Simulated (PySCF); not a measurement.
C₈H₅FOS, SMILES c1ccc(o1)-c1c(F)ccs1. Atoms are numbered in the order given.

```xyz
16

F      0.8964     1.8540     1.2255
C      1.2800     0.7729     0.5477
C      2.6538     0.4384     0.3889
C      2.8132    -0.7097    -0.3413
S      1.2968    -1.3844    -0.8355
C      0.3975    -0.1061    -0.0521
C     -1.0447    -0.0756    -0.0917
C     -1.9804    -0.9045    -0.6706
C     -3.2606    -0.3463    -0.3593
C     -3.0145     0.7756     0.3820
O     -1.6786     0.9465     0.5485
H      3.4647     1.0357     0.8050
H      3.7414    -1.2043    -0.6211
H     -1.7735    -1.8026    -1.2480
H     -4.2352    -0.7311    -0.6504
H     -3.6519     1.5243     0.8437
```

Geometry optimised at B3LYP-D3(BJ)/def2-SVP. The structure was generated by enumeration, and PubChem lists no compound with its InChIKey, so it may never have been made. One conformer was computed; it need not be the lowest.

These are PySCF with PBE/def2-SVP values and carry that method's errors.

Atomic charges (e):

| atom | meta-Löwdin | Mulliken |
|---|---|---|
| F1 | ___ | -0.14 |
| C2 | ___ | 0.24 |
| C3 | -0.16 | -0.02 |
| C4 | ___ | -0.08 |
| S5 | 0.26 | 0.13 |
| C6 | ___ | -0.21 |
| C7 | ___ | 0.16 |
| C8 | -0.18 | -0.08 |
| C9 | -0.16 | -0.01 |
| C10 | 0.03 | 0.12 |
| O11 | -0.21 | -0.17 |
| H12 | ___ | 0.01 |
| H13 | 0.13 | 0.05 |
| H14 | ___ | -0.01 |
| H15 | ___ | 0.00 |
| H16 | 0.13 | 0.02 |

Question: Fill in the missing entries. (Estimate from the structure and the level; the computed values follow.)

Answer: 
- F1, meta-Löwdin: -0.21
- C2, meta-Löwdin: 0.23
- C4, meta-Löwdin: -0.23
- C6, meta-Löwdin: -0.16
- C7, meta-Löwdin: 0.15
- H12, meta-Löwdin: 0.13
- H14, meta-Löwdin: 0.12
- H15, meta-Löwdin: 0.12

Question: Give the Mayer and Wiberg (Löwdin basis) orders of the bonds. (The exact figures need the calculation; the answer reports its results.)

Answer: 
```tsv
bond	Mayer	Wiberg
F1–C2	1.19	1.32
C2–C3	1.24	1.30
C3–C4	1.51	1.63
C4–S5	1.16	1.33
C2–C6	1.40	1.48
S5–C6	1.13	1.24
C6–C7	1.12	1.18
C7–C8	1.49	1.53
C8–C9	1.23	1.31
C9–C10	1.51	1.64
C7–O11	1.19	1.27
C10–O11	1.14	1.31
C3–H12	0.98	0.93
C4–H13	0.96	0.96
C8–H14	0.99	0.94
C9–H15	0.99	0.94
C10–H16	1.00	0.96
```
